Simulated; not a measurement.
A set of 12 reactions (ligand exchange), with CCSD(T)/CBS values in kJ/mol:

```csv
reaction,ΔE
`C[N]([AlH2])[AlH2]` + H₂Se → `[AlH2][SeH]` + `C[NH][AlH2]`,-44.6
`OB(O)[Te][SiH3]` + `OB(O)O` → `OB(O)OB(O)O` + `[SiH3][TeH]`,-71.8
`BCC(Cl)Br` + `CN[SiH2][SiH3]` → `BN(C)[SiH2][SiH3]` + `CC(Cl)Br`,-152.4
`C#CB(C)C` + CH₃NH₂ → `CNB(C)C` + `C#C`,-82.7
`BOB[SiH3]` + `O[Si](O)(O)O` → `BO[Si](O)(O)O` + `OB[SiH3]`,-21.1
`[SiH3][O][Sc]([Cl])[Cl]` + `CBN` → `CBN[SiH3]` + `[OH][Sc]([Cl])[Cl]`,72.3
`[SiH3]C=C=C[SiH3]` + `O[SiH2]S` → `[SiH3]O[SiH2]S` + `C=C=C[SiH3]`,-88.2
`[NH2][Cd][OH]` + CH₃SH → `C[S][Cd][OH]` + NH₃,-91.2
`C[Si](O)(F)[SiH3]` + CH₃OH → `CO[Si](C)(O)F` + SiH₄,-136.3
`BCBF` + `[SiH3]N[SiH3]` → `BN([SiH3])[SiH3]` + `CBF`,-112.3
`BN(C)CF` + `CC[SeH]` → `B[Se]CC` + `CNCF`,42.6
`NC#C[SiH2][SiH3]` + `O[SiH](O)S` → `O[SiH](O)S[SiH3]` + `NC#C[SiH3]`,-62.4
```

Calculated with an electronic-structure code (gas phase, PBE0-D4/def2-TZVP geometries, no zero-point term in ΔE). CBS: MP2 limit from def2 TZ/QZ plus the TZ coupled-cluster correction, frozen cores. This one scheme is used for every species. DFT in def2-TZVPP. B3LYP here is the variant with VWN-RPA as its local correlation; programs differ in this. def2 core potentials past Kr. For Br, Cd, Sc, Se, Te outer-core shells are correlated without core-valence functions, which leaves a few kJ/mol of doubt a bond. Scalar relativity is left out up to krypton. Each species was taken in one conformer, which may not be the lowest.

(1) Give the mean, mean absolute and largest difference (level minus CCSD(T)/CBS, kJ/mol) for: PBE-D4, r2SCAN-D4, PBE0-D4, B3LYP-D4, ωB97X-V, ωB97M-V, B2PLYP, PBE, B3LYP, HF/def2-TZVPP, SCS-MP2/def2-TZVPP, HF/def2-QZVPP, MP2/def2-QZVPP, SCS-MP2/def2-QZVPP. (Estimate.)

The largest T1 diagnostic in the set is 0.016, for `[NH2][Cd][OH]` (customary mark 0.02).

CCSD(T)/CBS is a level of theory with its own doubt, and the functionals carry their triple-zeta basis error, so these figures describe this set and don't rank the functionals.

Results:

(1) Computed: 
| level | mean | mean absolute | largest |
| --- | --- | --- | --- |
| PBE-D4 | 4.3 | 8.1 | 24.0 |
| r2SCAN-D4 | 0.7 | 3.0 | 7.1 |
| PBE0-D4 | 2.4 | 5.6 | 15.1 |
| B3LYP-D4 | 0.2 | 2.5 | -5.7 |
| ωB97X-V | 1.0 | 2.8 | -4.9 |
| ωB97M-V | -0.6 | 2.8 | -5.6 |
| B2PLYP | 0.4 | 2.4 | -5.5 |
| PBE | 5.2 | 9.0 | 24.7 |
| B3LYP | 1.6 | 4.2 | -9.7 |
| HF/def2-TZVPP | -3.2 | 12.5 | -29.6 |
| SCS-MP2/def2-TZVPP | -0.3 | 3.5 | -10.4 |
| HF/def2-QZVPP | -3.1 | 12.9 | -30.6 |
| MP2/def2-QZVPP | -0.5 | 2.9 | -8.7 |
| SCS-MP2/def2-QZVPP | -0.4 | 3.1 | -8.9 |

Wall-clock times of runs on species here (3 to 15 atoms): PBE-D4/def2-TZVPP single point (48 runs), 0.4 to 4.8 s each on 2 to 4 threads, plus one NVIDIA H100 GPU for one of the runs; wB97X-V/def2-TZVPP single point (48 runs), 0.85 to 13 s each on 2 to 4 threads, plus one NVIDIA H100 GPU for one of the runs; CCSD(T)/def2-QZVPP single point (11 runs), 6.5 to 87 s each on 2 to 4 threads, plus one NVIDIA H100 GPU for 5 of the runs; PBE0-D4/def2-TZVP vibrational analysis (43 runs), 4.5 s to 4.5 min each on 2 to 4 threads. They ran on various AMD EPYC, Arm Neoverse and Intel Xeon processors (where recorded). Some hosts and some GPUs were shared with other jobs. The program was a development build.
